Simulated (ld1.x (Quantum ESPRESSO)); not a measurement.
# phosphorus: ultrasoft pseudisation with Wu–Cohen, scalar-relativistic reference atom.

* Element: P (Z = 15)
* Generator: ld1.x (Quantum ESPRESSO) 7.5
* Type: ultrasoft
* Functional: Wu–Cohen
* Relativity: scalar-relativistic
* Frozen core: [Ne]
* Valence charge: 5
* Reference configuration: 3s2 3p2 (charge +1)
* Partial waves: 3s (bound): rcut 1.40, rcutus 1.60 bohr; 3s channel at -0.85 Ry: rcut 1.40, rcutus 1.60 bohr; 3p (bound): rcut 0.95, rcutus 1.30 bohr; 3p channel at -0.7 Ry: rcut 0.95, rcutus 1.30 bohr
* Local potential: all-electron potential smoothed inside 1.50 bohr (lloc = -1)
* Core correction: Bessel-smoothed model core inside 1.00 bohr
* Augmentation charge: PSQ, radius 0.95 bohr

All-electron outer shells of the reference configuration (Wu–Cohen, scalar-relativistic, ld1.x):

```
shell  level (eV)  outermost node (bohr)  outermost maximum (bohr)
   3s      -23.26                   0.65                      1.54
   3p      -14.20                   0.64                      1.76
```

Calculated quality:

| Property | Result |
| --- | --- |
| Cutoffs needed | 15 Ry and 30 Ry (the cutoffs (Ry, on a coarse ladder) from which the occupation-weighted sum of valence levels, in a spherical-Bessel basis at the reference potential, stays within 10 and 1 mRy of its value at 400 Ry) |
| Ghost test | ghost state, extra bound levels that the all-electron valence spectrum of the same l lacks: p at -11.8 eV; a true bound ghost makes a file unfit for plane-wave use (spherical-Bessel basis up to 400 Ry, 20 bohr box) |
| Configuration tests | test run stopped at test 3 of 7 (negative rho) |
| Lowest eigenvalue of the overlap operator | 0.44 (s channel) |
| Density cutoff estimated by the generator | 281 Ry |

Generation and tests took about 0.74 s on one core of a shared server CPU.
